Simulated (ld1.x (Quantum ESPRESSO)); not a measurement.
## technetium (Tc) TM: all-electron and pseudo phase curves

```json
{
 "Element": "Tc (Z = 43)",
 "Generator": "ld1.x (Quantum ESPRESSO) 7.5",
 "Type": "norm-conserving Troullier–Martins (Kleinman–Bylander form)",
 "Functional": "Wu–Cohen",
 "Relativity": "scalar-relativistic",
 "Frozen core": "[Ar] 3d10",
 "Valence charge": "15",
 "Reference configuration": "4s2 4p6 4d5 5s2 5p0",
 "Partial waves": "4s (bound): rc 1.05 bohr; 4p (bound): rc 1.65 bohr; 4d (bound): rc 1.80 bohr",
 "Local potential": "all-electron potential smoothed inside 1.30 bohr (lloc = -1)",
 "Core correction": "a·sin(br)/r model core inside 1.16 bohr"
}
```

Occupied shells without a wave of their own: 5s. They enter only through the test configuration that unscreens the potential, and ld1.x also counts them in the model core charge.

The phase is arctan(r·u′/u) with u = r·R(r), unwrapped; energies in Ry, scanned from -7 to 5 Ry. A pole is an energy at which the radial function vanishes at the test radius. The pseudo phase is shifted by a multiple of π to meet the all-electron one at the reference energy, and phase errors are pseudo minus all-electron; the curves can meet again beyond the range given. Levels narrower than the energy grid can be missing from the lists of poles.

```
channel  radius (bohr)  reference energy (Ry)  poles, all-electron  poles, pseudo  unbroken range about the reference energy with phases within 0.05 rad  phase error 1 Ry above the reference energy (rad)
      s           1.95                  -5.39                -5.04          -5.04                                                              below 0.1                                             -0.001
      p           1.95                  -3.33                -2.72          -2.72                                                              below 1.4                                             -0.001
      d           1.95                  -0.49                 1.01           1.01                                                        the whole range                                             -0.000
```

ld1.x takes every shell without a wave as core, so the model core holds the 5s electrons as well and exchange and correlation see them twice. This cancels in the reference configuration, but the file is broken for other ones, and its errors say nothing about a proper core correction.

Phases in the s channel:

```
E (Ry)  all-electron  pseudo
 -7.00         1.273   1.272
 -6.48         1.197   1.196
 -5.96         0.903   0.901
 -5.44        -1.230  -1.230
 -4.92        -1.609  -1.609
 -4.40        -1.698  -1.698
 -3.88        -1.745  -1.746
 -3.36        -1.781  -1.782
 -2.84        -1.814  -1.816
 -2.32        -1.848  -1.852
 -1.80        -1.888  -1.894
 -1.28        -1.938  -1.947
 -0.76        -2.003  -2.020
 -0.24        -2.097  -2.129
  0.28        -2.243  -2.310
  0.80        -2.489  -2.643
  1.32        -2.915  -3.219
  1.84        -3.485  -3.817
  2.36        -3.935  -4.176
  2.88        -4.198  -4.372
  3.40        -4.351  -4.491
  3.92        -4.449  -4.573
  4.44        -4.515  -4.638
  4.96        -4.564  -4.696
```

Run time: the calculation behind this needed 1.8 s of wall time on one thread (processor not recorded).
